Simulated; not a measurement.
Reactions of `C=C[SiH](F)S[SiH2]Cl`.

Program: an electronic-structure code. Geometries: PBE0-D4/def2-TZVP. ΔE: electronic, gas phase. CCSD(T)/CBS is the MP2 limit (def2-TZVPP, def2-QZVPP) plus CCSD(T) − MP2 in def2-TZVPP, frozen cores. This one scheme is used for every species, atoms too. Open shells (•) are unrestricted, without spin–orbit coupling. Spin–orbit coupling would lower the free atoms: a little for C, Cl, F, S, Si. Elements past krypton have def2 core potentials. For Ga, Ge, W outer-core shells are correlated without core-valence functions, so the limit isn't a true one: a few kJ/mol of doubt a bond, and 10 to 20 or more in all where bonds break to atoms. Scalar relativity is left out up to krypton. Each species was taken in one conformer, which may not be the lowest.

Order these by ΔE at CCSD(T)/CBS, lowest first. (Estimate.)
A. `C=C[SiH](F)S[SiH2]Cl` + `C[O][GeH2][Cl]` → `C=C[SiH](F)OC` + `Cl[SiH2][S][GeH2][Cl]`
B. `C=C[SiH](F)S[SiH2]Cl` + HCl → `C=C[SiH](Cl)S[SiH2]Cl` + H–F
C. `C=C[SiH](F)S[SiH2]Cl` + `[Cl][GaH][Cl]` → `C=[CH][Ga]([Cl])[Cl]` + `F[SiH2]S[SiH2]Cl`
D. `C=C[SiH](F)S[SiH2]Cl` → 2 C• + Cl• + F• + 6 H• + S• + 2 Si•
E. `C=C[SiH](F)S[SiH2]Cl` + `BO` → `BO[SiH](F)C=C` + `S[SiH2]Cl`
F. `C=C[SiH](F)S[SiH2]Cl` + `[OH][W]([OH])([OH])([Cl])([Cl])[Cl]` → `C=C[SiH](Cl)S[SiH2]Cl` + `[OH][W]([OH])([OH])([F])([Cl])[Cl]`
G. `C=C[SiH](F)S[SiH2]Cl` + H₂ → `F[SiH2]S[SiH2]Cl` + ethylene

A (-67.7 kJ/mol), E (-29.8 kJ/mol), G (-4.7 kJ/mol), C (+5.0 kJ/mol), F (+23.4 kJ/mol), B (+35.7 kJ/mol), D (+4862.7 kJ/mol).

Largest T1 diagnostic: 0.022, for `[OH][W]([OH])([OH])([Cl])([Cl])[Cl]`.

Wall-clock times of runs on species here (2 to 10 atoms): CCSD(T)/def2-QZVPP single point (5 runs), 0.15 to 37 s each on 2 threads, plus one NVIDIA H100 GPU for one of the runs; PBE0-D4/def2-TZVP vibrational analysis (11 runs), 0.15 s to 2.4 min each on 2 to 4 threads, plus one NVIDIA H100 GPU for 2 of the runs. They ran on various AMD EPYC and Arm Neoverse processors (where recorded). Some hosts and some GPUs were shared, so the times are rough. The program was a development build.
